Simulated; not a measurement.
Reactions of CH4BBrOSi (`B[SiH](Br)C=O`).

Isolated molecules relaxed with PBE0-D4/def2-TZVP; ΔE leaves out vibrations. CBS: MP2 limit from def2 TZ/QZ plus the TZ coupled-cluster correction, frozen cores. This one scheme is used for every species. DFT in def2-TZVPP. B3LYP here is the variant with VWN-RPA as its local correlation; programs differ in this. For Br outer-core shells are correlated without core-valence functions, which leaves a few kJ/mol of doubt a bond. Scalar relativity is left out up to krypton. One conformer a species, not always the lowest. Close contacts that the SMILES don't draw, and that count in the energies: Br···B 2.66 Å in `B[SiH](F)Br`.

```csv
reaction,PBE-D4 (kcal/mol),B3LYP-D4 (kcal/mol),MP2/CBS(def2) (kcal/mol),HF/CBS(def2) (kcal/mol)
`B[SiH](Br)C=O` + H₂ → `O=C[SiH2]Br` + BH₃,-2.6,-6.7,-7.5,-14.4
`B[SiH](Br)C=O` → `BrB1C[SiH2]O1`,-83.7,-83.5,-94.2,-81.6
`B[SiH](Br)C=O` + H₂ → `B[SiH2]Br` + `C=O`,-4.2,-6.9,-7.0,-15.2
`B[SiH](Br)C=O` + H₂O → `B[SiH](O)C=O` + HBr,2.1,0.2,3.1,-1.2
`B[SiH](Br)C=O` + H₂ → `B[SiH2]C=O` + HBr,18.6,18.2,21.9,14.9
`B[SiH](Br)C=O` + `C=C(N)CO` → `BC(O)C(=C)N` + `O=C[SiH2]Br`,-2.7,-4.3,-6.5,-4.3
`B[SiH](Br)C=O` + H–F → `B[SiH](F)Br` + `C=O`,-33.5,-35.3,-35.3,-36.7
`B[SiH](Br)C=O` + `C=CN[SiH2]Cl` → `BN(C=C)[SiH2]Cl` + `O=C[SiH2]Br`,-31.1,-33.6,-36.6,-32.2
`B[SiH](Br)C=O` → `BC=O` + `[SiH]Br`,37.9,37.0,41.8,38.0
`B[SiH](Br)C=O` + `COCCO` → `COCCOC=O` + `B[SiH2]Br`,-12.9,-13.6,-12.8,-14.9
```

(1) Give the CCSD(T)/CBS values in the same order. (Estimate.)

Largest T1 diagnostic: 0.021, for `BC=O`.

## Answers

(1) Computed: -7.2, -88.5, -7.8, 1.8, 19.1, -5.1, -34.5, -34.8, 39.1, -12.4 kcal/mol.

Wall times of runs on species here (2 to 15 atoms): PBE0-D4/def2-TZVPP single point (21 runs), 0.05 to 4.2 s each on 2 to 4 threads, plus one NVIDIA H100 GPU for one of the runs; PBE0-D4/def2-TZVP vibrational analysis (17 runs), 0.15 s to 3.5 min each on 2 to 4 threads. They ran on various AMD EPYC, Arm Neoverse and Intel Xeon processors (where recorded). Some hosts and some GPUs were shared, so the times are rough. The program was a development build.
